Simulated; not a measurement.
Results of a calculation; reference values are marked as such.
Sc I, 21 electrons, occupied as [Ar] 3d1 4s2 (the NIST ground configuration). Level of theory: scalar-relativistic Kohn-Sham, B86b exchange with PBE correlation, spin-unpolarised, spherical densities, point nucleus (a radial shooting solver on a logarithmic mesh with Libxc functionals).

Local quantities along the radius. ELF = 1/(1 + alpha^2) is the electron localisation function; alpha = (tau - tau_W)/tau_unif compares the Pauli kinetic energy density with that of the uniform gas; -r V(r) is the screened charge that the Kohn-Sham potential presents (atomic units); r v_xc is r times the local exchange-correlation potential (hartree bohr); 4 pi r^2 rho is in e/bohr. tau is taken from the large components.

r (bohr),ELF,alpha,-r V(r),r v_xc,4 pi r^2 rho
0.00276,1.000,0.01375,20.85,-0.08929,0.5682
0.003652,1.000,0.01417,20.79,-0.1037,0.9518
0.004833,1.000,0.01493,20.71,-0.1226,1.575
0.006394,1.000,0.01615,20.60,-0.1468,2.565
0.008528,1.000,0.01812,20.45,-0.1784,4.144
0.01128,1.000,0.02115,20.26,-0.2163,6.419
0.01493,0.999,0.02605,20.00,-0.2617,9.582
0.01975,0.999,0.03442,19.68,-0.3140,13.62
0.02635,0.997,0.05047,19.24,-0.3728,18.30
0.03486,0.993,0.08260,18.71,-0.4300,22.41
0.04613,0.976,0.1566,18.04,-0.4797,24.71
0.06103,0.892,0.3472,17.23,-0.5135,24.11
0.08075,0.589,0.8350,16.26,-0.5289,21.10
0.1077,0.282,1.595,15.08,-0.5314,18.43
0.1425,0.330,1.424,13.80,-0.5868,19.61
0.1886,0.644,0.7442,12.43,-0.7440,24.10
0.2495,0.830,0.4524,10.95,-0.8557,26.26
0.3327,0.823,0.4640,9.367,-0.8591,20.89
0.4403,0.424,1.165,7.842,-0.7540,11.72
0.5825,0.116,2.755,6.300,-0.6156,7.017
0.7708,0.549,0.9059,5.082,-0.8573,8.172
1.028,0.848,0.4234,3.821,-0.9962,8.718
1.36,0.762,0.5592,2.737,-0.9316,5.698
1.8,0.315,1.476,1.909,-0.7609,2.457
2.381,0.112,2.821,1.334,-0.6378,1.117
3.176,0.486,1.028,1.060,-0.7134,0.8067
4.202,0.874,0.3791,0.8294,-0.7011,0.5158
5.56,0.889,0.3535,0.5685,-0.5378,0.1944
7.357,0.668,0.7056,0.3961,-0.3919,0.03868
9.812,0.099,3.025,0.2415,-0.2413,0.003293
12.98,0.001,29.02,0.1138,-0.1138,0.0001125

On this mesh the ELF has minima near r = 0.12, 0.58, 2.4 bohr, which separate the shells, and maxima near 0.29 (0.85), 1.0 (0.85), 4.8 (0.90).

Self-consistent cycle (total energy in hartree, residual of the potential): 1: -764.086983, 2e+00; 2: -764.217814, 1e+00; 3: -764.279969, 2e-01; 4: -764.281196, 2e-02; 5: -764.281197, 9e-04; 6: -764.281195, 8e-04; 7: -764.281194, 3e-05; 8: -764.281194, 6e-06; 9: -764.281194, 5e-06; 10: -764.281194, 1e-06; 11: -764.281194, 3e-07; 12: -764.281194, 2e-08; 13: -764.281194, 5e-10.

Run time: the run behind this took 0.1 s of wall time on one thread of Arm Neoverse V2. The host was shared with other jobs.
